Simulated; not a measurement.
Relaxation of Os(O)4 (intended: SMILES [O]=[Os](=[O])(=[O])=[O]; all coordinates scaled by 1.25). Method: PBE-D3(BJ)/def2-TZVP with def2 ECPs, restricted.

Input:
```yaml
crystal:
  periodic: [false, false, false]
  atoms:
    - { symbol: Os, position_ang: [-0.0005, -0.0001, -0.0001] }
    - { symbol: O, position_ang: [1.4226, 0.8176, -1.1854] }
    - { symbol: O, position_ang: [0.8832, -1.0326, 1.5003] }
    - { symbol: O, position_ang: [-1.152, -1.2544, -1.0957] }
    - { symbol: O, position_ang: [-1.1534, 1.4696, 0.7809] }
basis:
  gaussian: { orbitals: def2-TZVP }
hamiltonian:
  xc: pbe
  dispersion: d3bj
magnetization:
  spin_polarized: false
relax:
  f_tol: 0.004
  max_steps: 150
  escape_saddle: false
```

Output:

```
[...]
integrals: 0.07 GiB planned
956 factors; their error is unknown
mean field: 0.50 GiB planned
mean field evaluation 1: about -10575.3866 eV, gradient 1.9e2 eV
mean field evaluation 2: about -9928.5843 eV, gradient 5.5e2 eV
mean field evaluation 4: about -10420.6932 eV, gradient 2.3e2 eV
mean field evaluation 8: about -10648.9383 eV, gradient 2.0e-2 eV
mean field -10648.94066206 eV, -391.3413512194 hartree, gradient 2.5e-5 eV, S^2 0.000000; 0 other end points of the search recorded, 0 dependent functions left out
the calculation of the forces begins
reference -10648.94070288 eV, -391.3413527197 hartree; 24, 24 occupied and 140, 140 virtual orbitals, 956 factors
relax step   1: F+E_penalty+E_count = -10649.03459626 eV  Δ(F+E_penalty+E_count) = +0.000e0 eV  max|allowed force component| = 5.401e0 eV/Å  Δτ_max = 0.0000 Å  (50 SCF iters, accepted)
these checks for a lower state are left out or cut short: starts, cluster_reference, orbital_swaps, neighbouring_geometries, increment
integrals: 0.07 GiB planned
956 factors; their error is unknown
mean field: 0.53 GiB planned
mean field evaluation 16: about -10653.8590 eV, gradient 4.4e-2 eV
mean field -10653.85695704 eV, -391.5220217276 hartree, gradient 1.4e-5 eV, S^2 0.000000; 0 other end points of the search recorded, 0 dependent functions left out
the calculation of the forces begins
reference -10653.85699776 eV, -391.5220232240 hartree; 24, 24 occupied and 140, 140 virtual orbitals, 956 factors
relax step   2: F+E_penalty+E_count = -10653.95791673 eV  Δ(F+E_penalty+E_count) = -4.923e0 eV  max|allowed force component| = 3.380e0 eV/Å  Δτ_max = 0.1952 Å  (34 SCF iters, accepted)
these checks for a lower state are left out or cut short: starts, cluster_reference, orbital_swaps, neighbouring_geometries, increment
integrals: 0.07 GiB planned
956 factors; their error is unknown
mean field: 0.56 GiB planned
mean field -10654.05889098 eV, -391.5294426631 hartree, gradient 2.5e-5 eV, S^2 0.000000; 0 other end points of the search recorded, 0 dependent functions left out
the calculation of the forces begins
reference -10654.05893216 eV, -391.5294441763 hartree; 24, 24 occupied and 140, 140 virtual orbitals, 956 factors
relax step   3: F+E_penalty+E_count = -10654.16582042 eV  Δ(F+E_penalty+E_count) = -2.079e-1 eV  max|allowed force component| = 4.433e0 eV/Å  Δτ_max = 0.1957 Å  (33 SCF iters, accepted)
these checks for a lower state are left out or cut short: starts, cluster_reference, orbital_swaps, neighbouring_geometries, increment
integrals: 0.07 GiB planned
956 factors; their error is unknown
mean field: 0.55 GiB planned
mean field evaluation 32: about -10654.9889 eV, gradient 1.2e-2 eV
mean field -10654.97728762 eV, -391.5631931169 hartree, gradient 6.5e-6 eV, S^2 0.000000; 0 other end points of the search recorded, 0 dependent functions left out
the calculation of the forces begins
reference -10654.97732848 eV, -391.5631946186 hartree; 24, 24 occupied and 140, 140 virtual orbitals, 956 factors
relax step   4: F+E_penalty+E_count = -10655.08156541 eV  Δ(F+E_penalty+E_count) = -9.157e-1 eV  max|allowed force component| = 4.067e-1 eV/Å  Δτ_max = 0.0938 Å  (33 SCF iters, accepted)
these checks for a lower state are left out or cut short: starts, cluster_reference, orbital_swaps, neighbouring_geometries, increment
integrals: 0.07 GiB planned
956 factors; their error is unknown
mean field: 0.55 GiB planned
mean field -10654.98803888 eV, -391.5635882184 hartree, gradient 8.2e-6 eV, S^2 0.000000; 0 other end points of the search recorded, 0 dependent functions left out
the calculation of the forces begins
reference -10654.98807976 eV, -391.5635897210 hartree; 24, 24 occupied and 140, 140 virtual orbitals, 956 factors
relax step   5: F+E_penalty+E_count = -10655.09259371 eV  Δ(F+E_penalty+E_count) = -1.103e-2 eV  max|allowed force component| = 3.837e-2 eV/Å  Δτ_max = 0.0091 Å  (29 SCF iters, accepted)
these checks for a lower state are left out or cut short: starts, cluster_reference, orbital_swaps, neighbouring_geometries, increment
integrals: 0.07 GiB planned
956 factors; their error is unknown
mean field: 0.55 GiB planned
mean field -10654.98810681 eV, -391.5635907148 hartree, gradient 8.1e-6 eV, S^2 0.000000; 0 other end points of the search recorded, 0 dependent functions left out
the calculation of the forces begins
reference -10654.98814770 eV, -391.5635922175 hartree; 24, 24 occupied and 140, 140 virtual orbitals, 956 factors
relax step   6: F+E_penalty+E_count = -10655.09268994 eV  Δ(F+E_penalty+E_count) = -9.623e-5 eV  max|allowed force component| = 5.270e-4 eV/Å  Δτ_max = 0.0009 Å  (27 SCF iters, accepted)
integrals: 0.07 GiB planned
956 factors; their error is unknown
mean field: 0.55 GiB planned
mean field evaluation 64: about -10654.9897 eV, gradient 5.9e-3 eV
mean field -10654.98810681 eV, -391.5635907148 hartree, gradient 1.9e-6 eV, S^2 0.000000; 1 other end points of the search recorded, 0 dependent functions left out
the calculation of the forces begins
reference -10654.98814769 eV, -391.5635922174 hartree; 24, 24 occupied and 140, 140 virtual orbitals, 956 factors
Total energy: -10655.09273083 eV, -391.5674355767 hartree
Atom 0 at    -0.000021     0.000020    -0.000000 Å, force     0.000006    -0.000004     0.000010 eV/Å
Atom 1 at     1.207459     0.693803    -1.006066 Å, force     0.000499     0.000289    -0.000422 eV/Å
Atom 2 at     0.749684    -0.876541     1.273222 Å, force     0.000309    -0.000366     0.000527 eV/Å
Atom 3 at    -0.977875    -1.063787    -0.929316 Å, force    -0.000405    -0.000430    -0.000381 eV/Å
Atom 4 at    -0.979348     1.246604     0.662161 Å, force    -0.000410     0.000511     0.000266 eV/Å
Dipole moment:    -0.000000     0.000000    -0.000000 e Å
```

Vibrations at the relaxed geometry, end of the output:

```
integrals: 0.07 GiB planned
956 factors; their error is unknown
mean field: 0.55 GiB planned
mean field -10654.98807962 eV, -391.5635897159 hartree, gradient 3.9e-6 eV, S^2 0.000000; 0 other end points of the search recorded, 0 dependent functions left out
the calculation of the forces begins
reference -10654.98812051 eV, -391.5635912185 hartree; 24, 24 occupied and 140, 140 virtual orbitals, 956 factors
Total energy: -10655.09273083 eV, -391.5674355767 hartree
Atom 0 at    -0.000021     0.000020    -0.000000 Å, force     0.000013    -0.000001     0.000002 eV/Å
Atom 1 at     1.207459     0.693803    -1.006066 Å, force     0.000498     0.000289    -0.000420 eV/Å
Atom 2 at     0.749684    -0.876541     1.273222 Å, force     0.000307    -0.000365     0.000529 eV/Å
Atom 3 at    -0.977875    -1.063787    -0.929316 Å, force    -0.000409    -0.000432    -0.000380 eV/Å
Atom 4 at    -0.979348     1.246604     0.662161 Å, force    -0.000409     0.000509     0.000268 eV/Å
Dipole moment:    -0.000002     0.000000    -0.000000 e Å
Vibrations: 327.75 327.75 327.75 329.96 329.96 961.17 961.18 961.18 977.11 cm⁻¹, zero-point energy 0.341192 eV
```

Outcome: the intended bonds are there; minimum. Spin–orbit coupling is left out, which matters for heavy atoms. Bonds are judged by distance (1.2 times the sum of covalent radii, 1.32 for bridging hydrogen, 1.5 where pieces are held stiffly; atoms across a flat four-ring of two O, N, S or halogen bridges, and doubly bridged s-block atoms, are not joined).
